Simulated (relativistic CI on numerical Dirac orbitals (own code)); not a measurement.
Electric-dipole transitions in Lr29+

These numbers are calculated, not measured: Dirac-Coulomb-Breit CI, KLI orbitals optimised for each configuration, QED by a radiative potential, unscaled Slater integrals (own radial code, finite nucleus).

CI space (outside the closed core [Kr] 4d10 4f14): 5s2.5p6.5d6, 5s2.5p6.5d5.5f, 5s2.5p5.5d7, 5s2.5p6.5d5.6s, 5s2.5p6.5d5.5g, 5s2.5p5.5d6.5f, 5s.5p6.5d7, 5s2.5p6.5d5.6p, 5s2.5p6.5d4.5f.6s, 5s2.5p5.5d6.5g, 5s.5p6.5d6.5f, 5s2.5p6.5d4.6s.6p, 5s2.5p6.5d5.7s, 5s.5p6.5d6.6s, 5p6.5d7.6p, 5s2.5p6.5d4.6s2, 5s2.5p6.5d3.5f.6s2, 5s2.5p6.5d3.5g.6s2, 5s2.5p5.5d4.5f.6s2, 5p6.5d8, 5p5.5d9, 5p5.5d8.5f. Double excitations out of closed p, d and f shells are left out; levels of such configurations are missing from the list, as are those of other unlisted configurations, and high levels can miss mixing partners. These lack a partner that the ground configuration has and come out too high: 5s2.5p5.5d6.5g.

| λ vac (nm) | Lower | Upper | A (s⁻¹) | E lower (cm⁻¹) | E upper (cm⁻¹) |
| --- | --- | --- | --- | --- | --- |
| 5.5769 | 5s2.5p6.5d6 3P_2 [2] | 5s2.5p6.5d5.5f 3D°_2 [338] | 3.33e+11 | 18380 | 1811497 |
| 5.6329 | 5s2.5p6.5d6 3P_2 [2] | 5s2.5p6.5d5.5f 3D°_1 [320] | 8.33e+11 | 18380 | 1793678 |
| 5.6410 | 5s2.5p6.5d6 3F_4 [1] | 5s2.5p6.5d5.5f 3G°_5 [303] | 4.99e+11 | 0 | 1772737 |
| 5.6489 | 5s2.5p6.5d6 3F_4 [1] | 5s2.5p6.5d5.5f 3F°_4 [299] | 2.27e+12 | 0 | 1770261 |
| 5.6584 | 5s2.5p6.5d6 3F_4 [1] | 5s2.5p6.5d5.5f 3G°_5 [295] | 8.10e+11 | 0 | 1767273 |
| 5.6665 | 5s2.5p6.5d6 3P_2 [2] | 5s2.5p6.5d5.5f 3F°_2 [313] | 2.82e+11 | 18380 | 1783131 |
| 5.6671 | 5s2.5p6.5d6 3P_2 [2] | 5s2.5p6.5d5.5f 3F°_3 [312] | 7.20e+11 | 18380 | 1782950 |
| 5.6721 | 5s2.5p6.5d6 3P_2 [2] | 5s2.5p6.5d5.5f 3D°_1 [310] | 1.16e+12 | 18380 | 1781382 |
| 5.6796 | 5s2.5p6.5d6 3P_2 [2] | 5s2.5p6.5d5.5f 3F°_3 [308] | 2.64e+12 | 18380 | 1779067 |
| 5.6848 | 5s2.5p6.5d6 3P_2 [2] | 5s2.5p6.5d5.5f 3P°_2 [307] | 8.37e+11 | 18380 | 1777446 |
| 5.6866 | 5s2.5p6.5d6 3F_4 [1] | 5s2.5p6.5d5.5f 3G°_5 [285] | 4.32e+12 | 0 | 1758515 |
| 5.6892 | 5s2.5p6.5d6 3P_0 [3] | 5s2.5p6.5d5.5f 3D°_1 [351] | 1.19e+12 | 65625 | 1823343 |
| 5.6903 | 5s2.5p6.5d6 3P_0 [3] | 5s2.5p6.5d5.5f 3D°_1 [349] | 2.39e+12 | 65625 | 1823003 |
| 5.6911 | 5s2.5p6.5d6 3F_4 [1] | 5s2.5p6.5d5.5f 1F°_3 [281] | 1.91e+11 | 0 | 1757135 |
| 5.6921 | 5s2.5p6.5d6 3P_2 [2] | 5s2.5p6.5d5.5f 3D°_3 [305] | 2.22e+12 | 18380 | 1775185 |
| 5.6923 | 5s2.5p6.5d6 3F_4 [1] | 5s2.5p6.5d5.5f 3F°_4 [280] | 1.50e+12 | 0 | 1756764 |
| 5.6974 | 5s2.5p6.5d6 3P_0 [3] | 5s2.5p6.5d5.5f 3D°_1 [346] | 1.44e+12 | 65625 | 1820808 |
| 5.7081 | 5s2.5p6.5d6 3P_2 [2] | 5s2.5p6.5d5.5f 3P°_1 [300] | 1.14e+12 | 18380 | 1770269 |
| 5.7096 | 5s2.5p6.5d6 3F_4 [1] | 5s2.5p6.5d5.5f 3F°_4 [272] | 1.65e+12 | 0 | 1751424 |
| 5.7125 | 5s2.5p6.5d6 3P_2 [2] | 5s2.5p6.5d5.5f 3S°_1 [297] | 2.64e+12 | 18380 | 1768939 |
| 5.7160 | 5s2.5p6.5d6 3F_4 [1] | 5s2.5p6.5d5.5f 3D°_3 [269] | 4.63e+12 | 0 | 1749481 |
| 5.7161 | 5s2.5p6.5d6 3P_2 [2] | 5s2.5p6.5d5.5f 3P°_2 [296] | 2.84e+12 | 18380 | 1767818 |
| 5.7199 | 5s2.5p6.5d6 3F_4 [1] | 5s2.5p6.5d5.5f 3G°_4 [268] | 3.76e+11 | 0 | 1748293 |
| 5.7263 | 5s2.5p6.5d6 3P_2 [2] | 5s2.5p6.5d5.5f 3P°_2 [290] | 9.77e+11 | 18380 | 1764703 |
| 5.7395 | 5s2.5p6.5d6 3F_4 [1] | 5s2.5p6.5d5.5f 3F°_3 [261] | 1.71e+11 | 0 | 1742320 |
| 5.7869 | 5s2.5p6.5d6 3P_0 [3] | 5s2.5p6.5d5.5f 3D°_1 [320] | 4.92e+11 | 65625 | 1793678 |
| 5.8102 | 5s2.5p6.5d6 5D_3 [4] | 5s2.5p6.5d5.5f 3G°_4 [392] | 2.94e+11 | 159579 | 1880690 |
| 5.8285 | 5s2.5p6.5d6 5D_3 [4] | 5s2.5p6.5d5.5f 3F°_3 [385] | 7.40e+11 | 159579 | 1875298 |
| 5.8874 | 5s2.5p6.5d6 3G_5 [7] | 5s2.5p6.5d5.5f 3G°_4 [392] | 7.30e+11 | 182136 | 1880690 |
| 6.2086 | 5s2.5p6.5d6 5D_3 [4] | 5s2.5p6.5d5.5f 3F°_4 [299] | 3.90e+11 | 159579 | 1770261 |
| 6.2212 | 5s2.5p6.5d6 5D_4 [5] | 5s2.5p6.5d5.5f 3F°_4 [299] | 4.07e+11 | 162846 | 1770261 |
| 6.2820 | 5s2.5p6.5d6 5D_3 [4] | 5s2.5p6.5d5.5f 3F°_4 [272] | 1.89e+11 | 159579 | 1751424 |
| 6.2869 | 5s2.5p6.5d6 3G_5 [7] | 5s2.5p6.5d5.5f 3G°_5 [303] | 2.95e+11 | 182136 | 1772737 |
| 6.2906 | 5s2.5p6.5d6 3H_6 [8] | 5s2.5p6.5d5.5f 3G°_5 [303] | 5.82e+11 | 183057 | 1772737 |
| 6.2967 | 5s2.5p6.5d6 3G_5 [7] | 5s2.5p6.5d5.5f 3F°_4 [299] | 2.01e+11 | 182136 | 1770261 |
| 6.3912 | 5s2.5p6.5d6 1G_4 [13] | 5s2.5p6.5d5.5f 3F°_3 [329] | 3.79e+11 | 236500 | 1801162 |
| 6.5373 | 5s2.5p6.5d6 3H_4 [18] | 5s2.5p6.5d5.5f 3G°_4 [392] | 3.83e+11 | 350998 | 1880690 |
| 6.5791 | 5s2.5p6.5d6 3H_5 [20] | 5s2.5p6.5d5.5f 3G°_4 [392] | 3.77e+11 | 360723 | 1880690 |
| 6.6008 | 5s2.5p6.5d6 1I_6 [21] | 5s2.5p6.5d5.5f 3G°_5 [395] | 6.62e+11 | 369735 | 1884707 |
| 6.7628 | 5s2.5p6.5d6 1I_6 [21] | 5s2.5p6.5d5.5f 3I°_6 [373] | 2.45e+11 | 369735 | 1848415 |
| 6.8562 | 5s2.5p6.5d6 3G_5 [7] | 5s2.5p6.5d5.5f 3I°_6 [172] | 1.14e+11 | 182136 | 1640665 |
| 6.9387 | 5s2.5p6.5d6 3H_6 [8] | 5s2.5p6.5d5.5f 3L°_7 [163] | 1.84e+11 | 183057 | 1624242 |
| 6.9650 | 5s2.5p6.5d6 3F_4 [1] | 5s2.5p6.5d5.5f 3G°_5 [57] | 1.64e+11 | 0 | 1435756 |
| 7.0394 | 5s2.5p6.5d6 3P_2 [2] | 5s2.5p6.5d5.5f 3G°_3 [58] | 1.30e+11 | 18380 | 1438959 |
| 7.1151 | 5s2.5p6.5d6 3F_4 [1] | 5s2.5p6.5d5.5f 3F°_4 [54] | 1.16e+11 | 0 | 1405454 |

Terms are leading LS components. Brackets give the number of a level in order of energy, since labels repeat. The list gives strong lines, with weight on those to low levels, without lines whose two gauges differ by over a factor of 2.5, among the lowest 400 of 10701 levels, so that lines to higher ones, which can be the strongest, are missing. Levels whose partners in the same complex of configurations lie outside the list can be far off, and so can their lines. Rates are taken at the computed energies, electric ones in the length gauge.

At this charge energies of transitions that change n are usually good to better than 1 %, and those within a shell (Δn = 0) to a few per cent. Terms inside the open d or f shell come out 10 to 20 % too wide with unscaled integrals.

LS names give the leading component of a level, which can be under half, so a name can repeat, a term be missing and a line seem to break the LS rules.

The calculation behind this took 19 s (wall time) on one thread of Arm Neoverse V1. The host was shared with other jobs, which can slow a run.
